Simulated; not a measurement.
An input meant for the cluster TiSi₂ (charge 0, singlet).

```yaml
crystal:
  periodic: [false, false, false]
  atoms:
    - {symbol: Ti, position_ang: [-0.546167, -1.217208, 0.216068]}
    - {symbol: Si, position_ang: [-0.534784, 1.083995, 0.527964]}
    - {symbol: Si, position_ang: [1.080951, 0.133212, -0.744032]}
basis:
  gaussian: {orbitals: def2-TZVP}
magnetization: {spin_polarized: true, initial_magnetization: 6}
hamiltonian: {xc: {name: RPBE}, dispersion: d3bjatm}
scf: {lower_state_search: off}
```

```sh
$ dft run in.yaml --threads 4 --pin off --events-out ev --progress --plain --max-ram 3916MiB
```

Shortened log:

```
Functional definition: RPBE
917 factors; their error is unknown
mean field evaluation 1: about -38815.4964 eV, gradient 1.1e2 eV
mean field evaluation 2: about -38363.1288 eV, gradient 2.5e2 eV
mean field evaluation 4: about -38852.6777 eV, gradient 4.9e1 eV
mean field evaluation 8: about -38861.8679 eV, gradient 7.3e-1 eV
mean field evaluation 16: about -38861.8614 eV, gradient 3.8e-3 eV
mean field -38861.86144610 eV, -1428.1470666283 hartree, gradient 8.7e-6 eV, S^2 12.013916; 0 other end points of the search recorded, 0 dependent functions left out
reference -38861.86148453 eV, -1428.1470680407 hartree; 28, 22 occupied and 91, 97 virtual orbitals, 917 factors
Total energy: -38863.56849908 eV, -1428.2097996683 hartree
Checks for a lower state left out: stability, starts, cluster_reference, orbital_swaps, neighbouring_geometries, increment
```

**Question.** Something in this input is off. What?

**Answer.** The spin is set far too high (6 unpaired electrons typed, 0 in the singlet as meant). The calculation finished and met its thresholds. The result belongs to that input, not to the species as meant.

Cost: the run behind this (3 atoms in its input) took 0.85 s of wall time on 4 threads of Intel Xeon 6975P-C. The host was shared, and the program was a development build.
